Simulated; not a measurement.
```yaml
crystal:
  periodic: [false, false, false]
  atoms:
    - {symbol: C, position_ang: [-6.954182, 0.952717, -0.896747]}
    - {symbol: C, position_ang: [-6.015207, 0.790234, 0.298860]}
    - {symbol: C, position_ang: [-4.552722, 0.564407, -0.096982]}
    - {symbol: C, position_ang: [-3.611820, 0.391084, 1.100048]}
    - {symbol: C, position_ang: [-2.127910, 0.241665, 0.739066]}
    - {symbol: C, position_ang: [-1.791517, -1.020526, -0.065589]}
    - {symbol: C, position_ang: [-0.291085, -1.256818, -0.283448]}
    - {symbol: C, position_ang: [0.406790, -0.185648, -1.131503]}
    - {symbol: C, position_ang: [1.864994, -0.504641, -1.486466]}
    - {symbol: C, position_ang: [2.817753, -0.584794, -0.288596]}
    - {symbol: C, position_ang: [4.277830, -0.815397, -0.691093]}
    - {symbol: C, position_ang: [5.246477, -1.008630, 0.485113]}
    - {symbol: C, position_ang: [5.332390, 0.161784, 1.477897]}
    - {symbol: C, position_ang: [5.773273, 1.488327, 0.855521]}
    - {symbol: H, position_ang: [-6.938615, 0.052793, -1.547085]}
    - {symbol: H, position_ang: [-8.003817, 1.115889, -0.578430]}
    - {symbol: H, position_ang: [-6.658323, 1.817376, -1.527482]}
    - {symbol: H, position_ang: [-6.081154, 1.689002, 0.952516]}
    - {symbol: H, position_ang: [-6.356407, -0.061021, 0.929941]}
    - {symbol: H, position_ang: [-4.492591, -0.327249, -0.760114]}
    - {symbol: H, position_ang: [-4.202457, 1.421558, -0.717451]}
    - {symbol: H, position_ang: [-3.936272, -0.494287, 1.693768]}
    - {symbol: H, position_ang: [-3.732135, 1.265510, 1.777642]}
    - {symbol: H, position_ang: [-1.527095, 0.235864, 1.676097]}
    - {symbol: H, position_ang: [-1.800963, 1.145552, 0.178218]}
    - {symbol: H, position_ang: [-2.297965, -0.982972, -1.055894]}
    - {symbol: H, position_ang: [-2.223106, -1.901757, 0.460022]}
    - {symbol: H, position_ang: [-0.148780, -2.245852, -0.774025]}
    - {symbol: H, position_ang: [0.208593, -1.337882, 0.707692]}
    - {symbol: H, position_ang: [-0.171673, -0.044513, -2.071995]}
    - {symbol: H, position_ang: [0.370315, 0.794875, -0.606353]}
    - {symbol: H, position_ang: [2.242892, 0.269647, -2.190702]}
    - {symbol: H, position_ang: [1.904862, -1.465425, -2.049482]}
    - {symbol: H, position_ang: [2.499297, -1.401175, 0.397578]}
    - {symbol: H, position_ang: [2.729607, 0.354450, 0.302888]}
    - {symbol: H, position_ang: [4.618729, 0.030972, -1.328855]}
    - {symbol: H, position_ang: [4.332019, -1.713523, -1.345537]}
    - {symbol: H, position_ang: [6.263279, -1.210199, 0.079866]}
    - {symbol: H, position_ang: [4.956081, -1.927477, 1.041950]}
    - {symbol: H, position_ang: [4.350456, 0.297640, 1.982683]}
    - {symbol: H, position_ang: [6.041567, -0.117382, 2.287166]}
    - {symbol: H, position_ang: [6.748484, 1.385020, 0.333821]}
    - {symbol: H, position_ang: [5.889403, 2.278508, 1.624808]}
    - {symbol: H, position_ang: [5.040735, 1.862304, 0.110649]}
basis:
  gaussian: {orbitals: def2-SVP, fitting: {mean_field: def2-universal-jkfit}}
total_charge: 1
magnetization: {spin_polarized: true, initial_magnetization: 1}
hamiltonian: {xc: {name: HF}}
correlation: {active_space: {window: {electrons: 2, orbitals: 1}}}
accuracy: high
scf: {omitted_lower_state_checks: [starts]}
output: {forces: true}
```

```sh
$ dft run in.yaml --threads 2 --pin off --events-out ev --progress --plain --max-ram 32768MiB --backend cuda --devices 0, --max-vram 18GiB
```

Output, abridged:

```
Error: invalid value for `correlation.active_space`: it starts from restricted Hartree–Fock orbitals; set hamiltonian.xc: hf without magnetization.spin_polarized
```

The calculation behind this (44 atoms in its input) lasted 0.05 s of wall time on one NVIDIA H100 GPU, with 2 threads of AMD EPYC 7R13. The host and GPU were shared, and the program was a development build.
